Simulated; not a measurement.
Kinetic energies: the exact non-interacting value of the Kohn-Sham orbitals and orbital-free approximations, in hartree. Species: Ca [Ar] 4s2; Fr+ [Rn]; Ne [Ne]; Rn [Rn]; Ne3+ [He] 2s2 2p3. Calculated with a radial shooting solver on a logarithmic mesh with Libxc functionals: non-relativistic Kohn-Sham, LDA (Slater exchange, Perdew-Wang correlation), spin-polarised, spherical densities, point nucleus. Every spin shell is full or empty, so the densities are truly spherical. Functionals are evaluated on that one density, not self-consistently.

| functional | Ca | Fr+ | Ne | Rn | Ne3+ |
|---|---|---|---|---|---|
| exact | 674.655 | 22463.4 | 127.737 | 21854.7 | 123.207 |
| Thomas-Fermi | 627.72 | 21457 | 116.78 | 20872 | 112.56 |
| von Weizsacker | 381.45 | 7724.8 | 89.448 | 7544.4 | 92.923 |
| TF + vW | 1009.2 | 29182 | 206.22 | 28417 | 205.48 |
| TF + vW/9 | 670.10 | 22316 | 126.71 | 21710 | 122.89 |
| TF + vW/5 | 704.01 | 23002 | 134.67 | 22381 | 131.15 |
| LKT | 862.28 | 25925 | 174.15 | 25237 | 173.96 |
| PG1 | 825.22 | 25160 | 165.83 | 24489 | 165.89 |
| DePristo-Kress | 674.58 | 22421 | 127.17 | 21813 | 122.56 |

Time and hardware: 5 timed runs behind this took 0.1 to 0.33 s of wall time each (median 0.15 s), on one thread (processor not recorded).
